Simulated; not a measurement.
A set of 12 reactions (isomerisation), with CCSD(T)/CBS values in kJ/mol:

```json
{"reaction": "`C1=C[SiH2]OC1` → `C=C1OC1[SiH3]`", "ΔE": "279.8"}
{"reaction": "`N[SiH2][CH2][GaH2]` → `CN[SiH2][GaH2]`", "ΔE": "81.3"}
{"reaction": "`BCS[SiH2][SiH3]` → `BC([SiH3])S[SiH3]`", "ΔE": "-8.7"}
{"reaction": "`CC1BC[SiH2]1` → `BC(=C)C[SiH3]`", "ΔE": "79.0"}
{"reaction": "`BCC(C)[SiH3]` → `CCB(C)[SiH3]`", "ΔE": "-41.7"}
{"reaction": "`C[O][Al]([CH3])[Cl]` → `C[CH2][Al]([OH])[Cl]`", "ΔE": "-42.9"}
{"reaction": "`C1[O][GeH2][SiH2]1` → `[OH][GeH]1[CH2][SiH2]1`", "ΔE": "-15.0"}
{"reaction": "`F[SiH]1COC=N1` → `FC1N=C[SiH2]O1`", "ΔE": "165.6"}
{"reaction": "`C1=C[SiH2]OC1` → `C=C1OC[SiH2]1`", "ΔE": "216.5"}
{"reaction": "`C#CC(C)O` → `C=COC=C`", "ΔE": "-22.6"}
{"reaction": "`COCCS` → `COC(C)S`", "ΔE": "-15.0"}
{"reaction": "`O=CC(Cl)O[SiH3]` → `Cl[SiH2]OC1CO1`", "ΔE": "-95.3"}
```

Program: an electronic-structure code. Geometries: PBE0-D4/def2-TZVP. ΔE: electronic, gas phase. CCSD(T)/CBS is the MP2 limit (def2-TZVPP, def2-QZVPP) plus CCSD(T) − MP2 in def2-TZVPP, frozen cores. Functionals use def2-TZVPP. B3LYP here is the variant with VWN-RPA as its local correlation; programs differ in this. For Ga, Ge outer-core shells are correlated without core-valence functions, which leaves a few kJ/mol of doubt a bond. Scalar relativity is left out up to krypton. One conformer a species, not always the lowest.

**Question.** Give the mean, mean absolute and largest difference (level minus CCSD(T)/CBS, kJ/mol) for: PBE-D4, r2SCAN-D4, PBE0-D4, B3LYP-D4, ωB97M-V, B2PLYP, PBE, HF/def2-TZVPP, SCS-MP2/def2-TZVPP, CCSD(T)/def2-TZVPP, MP2/def2-QZVPP, SCS-MP2/def2-QZVPP, HF/CBS(def2), CCSD/CBS(def2). (Estimate.)

**Answer.** The calculation gave: 
| level | mean | mean absolute | largest |
| --- | --- | --- | --- |
| PBE-D4 | -7.5 | 13.7 | -36.7 |
| r2SCAN-D4 | -3.8 | 8.9 | -20.9 |
| PBE0-D4 | -3.4 | 9.9 | 21.3 |
| B3LYP-D4 | -4.0 | 9.7 | -21.0 |
| ωB97M-V | -1.1 | 4.7 | -9.0 |
| B2PLYP | -1.4 | 5.7 | -11.2 |
| PBE | -7.7 | 14.4 | -39.5 |
| HF/def2-TZVPP | 2.6 | 14.4 | -43.6 |
| SCS-MP2/def2-TZVPP | 1.2 | 4.2 | 9.5 |
| CCSD(T)/def2-TZVPP | -0.9 | 2.7 | -4.9 |
| MP2/def2-QZVPP | 2.7 | 7.2 | 14.2 |
| SCS-MP2/def2-QZVPP | 1.9 | 3.8 | 10.8 |
| HF/CBS(def2) | 3.0 | 14.5 | -43.6 |
| CCSD/CBS(def2) | 1.1 | 2.3 | 5.2 |

The largest T1 diagnostic in the set is 0.015, for `F[SiH]1COC=N1` (customary mark 0.02).

CCSD(T)/CBS is a level of theory with its own doubt, and the functionals carry their triple-zeta basis error, so these figures describe this set and don't rank the functionals.

Wall times of runs on species here (10 to 16 atoms): PBE-D4/def2-TZVPP single point (23 runs), 1.1 to 4.5 s each on 2 to 4 threads; r2SCAN-D4/def2-TZVPP single point (23 runs), 1.9 to 9 s each on 2 to 4 threads; B97M-V/def2-TZVPP single point (18 runs), 3 to 17 s each on 2 to 4 threads; wB97M-V/def2-TZVPP single point (23 runs), 3.9 to 22 s each on 2 to 4 threads; PBE0-D4/def2-TZVP relaxation (23 runs), 12 s to 3 min each on 2 to 4 threads, plus one NVIDIA H100 GPU for one of the runs; CCSD(T)/def2-TZVPP single point (23 runs), 4.3 s to 17 min each on 2 to 4 threads, plus one NVIDIA H100 GPU for one of the runs. They ran on various AMD EPYC, Arm Neoverse and Intel Xeon processors (where recorded). Some hosts and some GPUs were shared, and the program was a development build.
